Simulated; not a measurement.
Cost and result for the atomization energy of C₃GaN₃O₃, SMILES `O=C=[N][Ga]([N]=C=O)[N]=C=O` (10 atoms, 9 bonds).

```xyz
10

O    -0.321   -3.852   -0.886
C    -0.449   -2.701   -0.792
N    -0.644   -1.514   -0.744
Ga    0.000    0.000    0.000
N    -0.796    1.585   -0.345
C    -1.709    2.070   -0.961
O    -2.568    2.609   -1.528
N     1.440   -0.070    1.088
C     2.158    0.631    1.753
O     2.891    1.243    2.415
```

The species carries charge 0 and has multiplicity 1. Correlated methods include outer-core shells of Ga, which these sets cover unevenly. Scalar relativity is left out up to krypton. Geometry: relaxed with PBE0-D4/def2-TZVP. It is one conformer, not always the lowest. Program: an electronic-structure code. All runs use 2 threads of an AMD EPYC 7R13 on a shared host and a share of an NVIDIA H100 80 GB. Times are those of one run each, without the atoms' runs, and a repeat can differ threefold. Electronic energies, without spin–orbit coupling; frozen cores. CCSD(T)/CBS adds CCSD(T) − MP2 in def2-TZVPP to the MP2 limit, and its time is that of the two runs behind it. T1 = 0.017. With those shells the extrapolation isn't a true limit. B3LYP takes the VWN-RPA correlation (the form of Gaussian; ORCA's B3LYP/G).

CCSD(T)/CBS is a level of theory with its own doubt, some kJ/mol a heavy atom from the limit and from the frozen cores, so smaller differences don't rank the functionals.

```csv
level,functions,wall time
PBE0-D4/def2-TZVPP,327,7.5 s
B97M-V/def2-TZVPP,327,7.5 s
RPA@PBE/def2-TZVPP,327,8 s
r2SCANh-D4/def2-TZVPP,327,9 s
B3LYP-D4/def2-TZVPP (with forces),327,9.5 s
MP2/def2-QZVPP,602,10 s
CAM-B3LYP-D4/def2-TZVPP,327,11 s
r2SCAN-D4/def2-TZVPP (with forces),327,12 s
CCSD(T)/def2-SVP,158,12 s
PBE-D4/def2-TZVPP (with forces),327,18 s
LDA (SPW92)/def2-TZVPP,327,22 s
CCSD(T)/def2-TZVPP,327,34 s
CCSD(T)/CBS(def2),–,44 s
```

(1) What atomization energy does each give, and how far from CCSD(T)/CBS? (An estimate is asked.)

## Answers

(1) The program gave:
```csv
level,atomization (kcal/mol),difference from CCSD(T)/CBS,per bond
PBE0-D4/def2-TZVPP,1240.0,25.2,2.8
B97M-V/def2-TZVPP,1230.0,15.2,1.7
RPA@PBE/def2-TZVPP,1112.1,-102.7,-11.4
r2SCANh-D4/def2-TZVPP,1214.2,-0.6,-0.1
B3LYP-D4/def2-TZVPP (with forces),1226.3,11.5,1.3
MP2/def2-QZVPP,1276.9,62.1,6.9
CAM-B3LYP-D4/def2-TZVPP,1230.2,15.4,1.7
r2SCAN-D4/def2-TZVPP (with forces),1237.4,22.6,2.5
CCSD(T)/def2-SVP,1145.2,-69.6,-7.7
PBE-D4/def2-TZVPP (with forces),1310.5,95.7,10.6
LDA (SPW92)/def2-TZVPP,1490.9,276.1,30.7
CCSD(T)/def2-TZVPP,1173.7,-41.1,-4.6
CCSD(T)/CBS(def2),1214.8,0.0,0.0
```

From BLYP to BHLYP (50 % exact exchange), in def2-TZVPP and without D4, the atomization energy moves by −115.4 kcal/mol: exact exchange takes away binding that semilocal exchange gives to molecules. At CCSD(T), def2-SVP lies −69.7 kcal/mol from the extrapolated value and def2-TZVPP −41.1 kcal/mol: correlation converges slowly with the basis, and small sets miss more of it in the bonded molecule than in its fragments. In def2-TZVPP, CCSD(T) changes the Hartree–Fock value by +425.3 kcal/mol (the triples alone add +42.1 kcal/mol) and MP2 changes it by +503.9 kcal/mol; breaking electron pairs costs correlation energy, which Hartree–Fock lacks.
